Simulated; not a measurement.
`FB(Cl)B1O[SiH]1F` + `OC(F)(F)F` → `FB(Cl)OC(F)(F)F` + `F[SiH]1BO1` at 400 K and 1 bar (cleavage of the B–B bond).

Computed with an electronic-structure code on PBE0-D4/def2-TZVP structures; ΔE is electronic, products minus reactants. CCSD(T)/CBS is the MP2 limit (def2-TZVPP, def2-QZVPP) plus CCSD(T) − MP2 in def2-TZVPP, frozen cores. One conformer a species, not always the lowest.

| species | CCSD(T)/CBS energy (Eh) | H − E (kJ/mol) | S (J/(mol·K)) |
| --- | --- | --- | --- |
| `FB(Cl)B1O[SiH]1F` | -1073.98781 | 109.5 | 417.5 |
| `OC(F)(F)F` | -413.21409 | 98.5 | 312.1 |
| `FB(Cl)OC(F)(F)F` | -997.12510 | 107.7 | 403.2 |
| `F[SiH]1BO1` | -490.11970 | 95.5 | 307.5 |

H − E and S are ideal-gas, rigid-rotor, harmonic terms from PBE0-D4/def2-TZVP, for one conformer and one mirror image of each species. 1 Eh = 2625.50 kJ/mol, R = 8.31446 J/(mol·K).

By hand: ΔE, ΔH, ΔS and ΔG.

ΔE = (-997.12510) + (-490.11970) − (-1073.98781) − (-413.21409) = -0.04290 Eh = -112.6 kJ/mol. Δ(H − E) = 107.7 + 95.5 − 109.5 − 98.5 = -4.8, so ΔH = -117.4 kJ/mol. ΔS = 403.2 + 307.5 − 417.5 − 312.1 = -18.9 J/(mol·K). ΔG = -117.4 − 400 × (-18.9)/1000 = -109.8 kJ/mol.

By hand: the equilibrium constant, and the temperature at which ΔG would vanish if ΔH and ΔS stayed fixed.

log₁₀ K = −ΔG/(RT ln 10) = 14.3. ΔG = 0 at ΔH/ΔS = 6212 K, far beyond where these terms or the molecules hold.

ΔH outweighs TΔS. A doubt of 5 kJ/mol in ΔE shifts log₁₀ K by 0.7 here. Other conformers and mirror images would add mixing entropy, several J/(mol·K) or more a flexible species. Modes under 60 cm⁻¹, often nearly free rotors, make the harmonic entropy too high. These are equilibria of isolated gas molecules and say nothing of rates. Largest T1 diagnostic: 0.015 (customary marks: 0.02 for closed shells, 0.045 for open ones).

Wall-clock times of runs on species here (6 to 8 atoms): PBE0-D4/def2-TZVPP single point (4 runs), 1.6 to 4.9 s each on 2 to 4 threads; PBE0-D4/def2-TZVP vibrational analysis (4 runs), 60 s to 2.5 min each on 2 to 4 threads, plus one NVIDIA H100 GPU for one of the runs. They ran on AMD EPYC 7R13 or Arm Neoverse V1 (where recorded). Some hosts and some GPUs were shared, and the program was a development build.
